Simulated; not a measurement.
CH6AlFSi, SMILES `F[SiH2][CH2][AlH2]` at its PBE0-D4/def2-TZVP geometry, where that method's forces vanish. Total charge 0; spin multiplicity 1.

```xyz
10

F     0.0207    2.7919    0.2048
Si   -0.3816    1.3467   -0.3642
C     0.4717    0.0034    0.5614
Al    0.0988   -1.8289   -0.0054
H    -1.8572    1.2305   -0.2367
H    -0.0037    1.3311   -1.8011
H     1.5524    0.1699    0.4745
H     0.1881    0.0929    1.6174
H     1.0220   -2.5165   -1.0961
H    -1.1112   -2.6209    0.6455
```

**Question.** What forces (eV/Å) does PBE-D4/def2-TZVPP give on these atoms? (Estimate.)

**Answer.** Computed: 
```
F1   0.154  0.567  0.219
Si2 -0.136 -0.342 -0.182
C3  -0.007 -0.078 -0.014
Al4 -0.010 -0.051 -0.016
H5  -0.167 -0.026  0.012
H6   0.042 -0.015 -0.163
H7   0.197  0.029 -0.016
H8  -0.052  0.015  0.191
H9   0.065 -0.045 -0.078
H10 -0.087 -0.054  0.047
```

Wall times of runs on this molecule (10 atoms): PBE-D4/def2-TZVPP single point, 3.8 s; PBE0-D4/def2-TZVP vibrational analysis, 2.9 min. They ran on 2 threads of Arm Neoverse V1. The hosts were shared with other jobs. The program was a development build.
